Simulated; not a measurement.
Species: Th40+. Configuration: [Kr] 4d10 4f4.

All-electron calculation, Dirac Kohn-Sham, PBE, spin-unpolarised, spherical densities, point nucleus; open shells are shared between the two j in proportion to 2j + 1. Program: a radial shooting solver on a logarithmic mesh with Libxc functionals.

Energy parts (eV):
| part | energy |
|---|---|
| total | -696515.02 |
| kinetic | 849851.85 |
| electron-nucleus | -1709104.60 |
| Hartree | 173442.57 |
| exchange-correlation | -10704.84 |

Orbitals (lengths in bohr, moments of r in powers of bohr; r(max) is where P^2 peaks):
| orbital | occ. | eigenvalue (eV) | <r> | <1/r> | r(max) |
|---|---|---|---|---|---|
| 1s1/2 | 2 | -111440.9 | 0.01408 | 118.3 | 0.008434 |
| 2s1/2 | 2 | -21959.65 | 0.05841 | 29.76 | 0.05015 |
| 2p1/2 | 2 | -21214.40 | 0.04745 | 29.65 | 0.03601 |
| 2p3/2 | 4 | -17778.84 | 0.05741 | 22.22 | 0.04469 |
| 3s1/2 | 2 | -6695.116 | 0.1514 | 10.90 | 0.1412 |
| 3p1/2 | 2 | -6360.773 | 0.1424 | 10.78 | 0.1309 |
| 3p3/2 | 4 | -5565.511 | 0.1599 | 8.833 | 0.1480 |
| 3d3/2 | 4 | -5038.118 | 0.1381 | 8.721 | 0.1141 |
| 3d5/2 | 6 | -4874.807 | 0.1433 | 8.320 | 0.1186 |
| 4s1/2 | 2 | -2744.701 | 0.3168 | 4.914 | 0.3076 |
| 4p1/2 | 2 | -2595.308 | 0.3135 | 4.817 | 0.3029 |
| 4p3/2 | 4 | -2361.754 | 0.3428 | 4.155 | 0.3328 |
| 4d3/2 | 4 | -2126.428 | 0.3332 | 4.016 | 0.3176 |
| 4d5/2 | 6 | -2080.148 | 0.3414 | 3.880 | 0.3258 |
| 4f5/2 | 1.71429 | -1787.698 | 0.3151 | 3.680 | 0.2684 |
| 4f7/2 | 2.28571 | -1774.249 | 0.3187 | 3.630 | 0.2717 |
| 5s1/2 | 0 | -1464.069 | 0.5714 | 2.626 | 0.5782 |
| 5p1/2 | 0 | -1395.396 | 0.5769 | 2.566 | 0.5835 |
| 5p3/2 | 0 | -1306.314 | 0.6163 | 2.309 | 0.6276 |

The highest occupied level is 4f7/2 at -1774.2 eV. For comparison, the ionisation energy in NIST's Atomic Spectra Database is 1830 eV (theoretical). In exact Kohn-Sham theory the highest level is minus the ionisation energy, but local and semilocal functionals leave it too shallow, through self-interaction and a potential that decays too fast; potentials with the right tail come closer. Summed over all electrons, <r^2> = 3.232 bohr^2, which gives a Langevin (diamagnetic) susceptibility term of -2.56 x 10^-6 cm^3/mol. The density falls to 0.001 e/bohr^3 at r = 0.99 bohr.

Beside tabulated values, note that spin-unpolarised runs miss the spin-polarisation part of the exchange energy of open shells.

Time and hardware: the run behind this needed 0.12 s on one thread (processor not recorded).
